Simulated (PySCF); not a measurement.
A GIAO shielding run with PySCF 2.14 (density fitting, non-relativistic, gas phase) on `N#CC[C@]1(F)C=C[SiH2]1`, C5H6FNSi:

```
$ OMP_NUM_THREADS=1 python probes_run.py task.json out

{"job": {"kind": "nmr", "xc": "PBE0", "basis": "pcSseg-1"}, "charge": 0, "multiplicity": 1}
N     -1.446947     1.743007     1.715331
C     -1.513560     0.956800     0.887881
C     -1.580898    -0.033361    -0.149910
C     -0.180034    -0.513460    -0.539048
F     -0.355833    -1.447753    -1.565688
C      0.618741    -1.081569     0.605770
C      1.703948    -0.306585     0.681638
Si     1.271167     0.775805    -0.806564
H     -2.179662    -0.880537     0.203670
H     -2.074294     0.396015    -1.027020
H      0.329043    -1.930345     1.205450
H      2.497992    -0.383839     1.405356
H      0.899681     2.169908    -0.599312
H      2.009976     0.535440    -2.039720
```

Hardware: 1 thread of an Arm Neoverse N1, shared host. The job also computes population analyses, field gradients, ring-centre shieldings.

(1) How large is the calculation?

(2) How long does it take, and how much memory does it need?

## Answers

(1) 66 electrons, 173 basis functions and 913 auxiliary functions.

(2) 40 s of wall time, with 14 SCF cycles and 5 response iterations; peak memory 0.79 GiB. Times on a shared host scatter by some tens of per cent.
